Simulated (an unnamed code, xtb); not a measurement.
# Two isomers of C2H9FSi3

Structure X is `C=C[Si@@H]([SiH3])[SiH2]F`, a singlet and structure Y is `C=C[Si](F)([SiH3])[SiH3]`, a singlet. Both are isolated molecules in the gas phase, relaxed with PBE-D3(BJ)/def2-SVP, each in the lowest conformer that the search found.

Q: Which of the two would you expect CCSD(T)/def2-SVP + ΔMP2/def2-TZVPP electronic energies to favour?

A: Too close to call at this level: CCSD(T)/def2-SVP + ΔMP2/def2-TZVPP gives E(Y) − E(X) = −0.67 kcal/mol.

Level by level:

```tsv
level	geometry	E(Y) − E(X) (kcal/mol)	departure from the last row (kcal/mol)	job, with rough time for the two
PBE-D3(BJ)/def2-SVP	PBE-D3(BJ)/def2-SVP	−1.27	−0.60	optimisation, 6.7 min
HF/def2-SVP	PBE-D3(BJ)/def2-SVP	−0.53	+0.14	part of the CCSD(T) run
MP2/def2-SVP	PBE-D3(BJ)/def2-SVP	−0.02	+0.65	part of the CCSD(T) run
CCSD(T)/def2-SVP	PBE-D3(BJ)/def2-SVP	−0.39	+0.28	single point
CCSD(T)/def2-SVP + ΔMP2/def2-TZVPP	PBE-D3(BJ)/def2-SVP	−0.67		single point, 3 min
```

As drawn, both hold the same kinds of bond in the same numbers.

The largest departure from CCSD(T)/def2-SVP + ΔMP2/def2-TZVPP is that of MP2/def2-SVP, 0.65 kcal/mol. Levels run at GFN2-xTB geometries aren't shown. The last row adds to CCSD(T) the change of the MP2 difference between the two basis sets, here −0.28 kcal/mol.

With thermal terms from frequencies at re-optimised GFN2-xTB minima (ideal gas, soft modes damped towards free rotors, one conformer each, 298.15 K, 1 atm): on the last row, ΔE + ΔZPE = −0.97, ΔH = −0.73, ΔG = −1.15 kcal/mol.

The correlated steps freeze 18 core orbitals. Mirror images aren't counted in ΔG. Codes used: unnamed code, xtb 6.7.1; the last row on 2 threads of Intel(R) Xeon(R) Processor @ 2.50GHz (Skylake/Cascade Lake) on a shared host.
